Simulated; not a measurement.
Intended: CHOS (SMILES O=C=[SH+]), charge +1, singlet, at a GFN2-xTB geometry, CAM-B3LYP/pcseg-1.

The input:
Input:
```yaml
crystal:
  periodic: [false, false, false]
  atoms:
    - {symbol: O, position: [-0.34180530, 0.10102109, -1.68704513]}
    - {symbol: C, position_ang: [-0.13121664, 0.04098022, -0.58326032]}
    - {symbol: S, position_ang: [0.27585043, -0.09473859, 0.97470948]}
    - {symbol: H, position_ang: [-0.89186473, 0.46176743, 1.40057134]}
basis:
  gaussian:
    orbitals: pcseg-1.json
hamiltonian:
  xc: cam_b3lyp
total_charge: 1
```
The basis file holds pcseg-1 in the JSON format of the Basis Set Exchange.

What the program printed (banner, timings and long lists left out):

```
Error: invalid value for `crystal.atoms`: an atom of a molecule in open space has symbol and position_ang alone
```

**Question.** Find the mistake and give the fix.

**Answer.** position was typed without its unit. The program stops before any SCF cycle: `Error: invalid value for 'crystal.atoms': an atom of a molecule in open space has symbol and position_ang alone`. Mend: position_ang.
```diff
   atoms:
-    - {symbol: O, position: [-0.34180530, 0.10102109, -1.68704513]}
+    - {symbol: O, position_ang: [-0.34180530, 0.10102109, -1.68704513]}
```
The mended run converges to -511.70262 Eh.
